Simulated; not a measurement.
Values are calculated unless marked as measured or tabulated.
Isoelectronic series with 51 electrons, each ion in its NIST ground configuration. Code: a radial shooting solver on a logarithmic mesh with Libxc functionals. Model: Dirac Kohn-Sham, PBEsol, spin-unpolarised, spherical densities, finite nucleus; open shells fill j = l - 1/2 first; Fermi nuclear charge, rms radius of each element as measured or else 0.836 A^(1/3) + 0.57 fm. Total energies (hartree) and mean radii <r> (bohr) (* marks an orbital that is empty in some or all of the ions):

ion	configuration	E (hartree)	5p3/2*	5p1/2*
Sb	[Kr] 4d10 5s2 5p3	-6480.51239	2.968	2.826
Pr8+	[Kr] 4d10 4f1 5s2 5p2	-9222.9981	1.488	1.439
Ho16+	[Kr] 4d10 4f5	-12537.2568	1.107	1.065
Re24+	[Kr] 4d10 4f5	-16461.8741	0.8685	0.8294
Bi32+	[Kr] 4d10 4f5	-21042.4916	0.7173	0.6781
Pa40+	[Kr] 4d10 4f5	-26346.9211	0.6115	0.5709
Es48+	[Kr] 4d10 4f5	-32470.6642	0.5327	0.4896

Timing: 7 timed runs behind this took 0.1 to 0.12 s of wall time each (median 0.1 s), on one thread (processor not recorded).
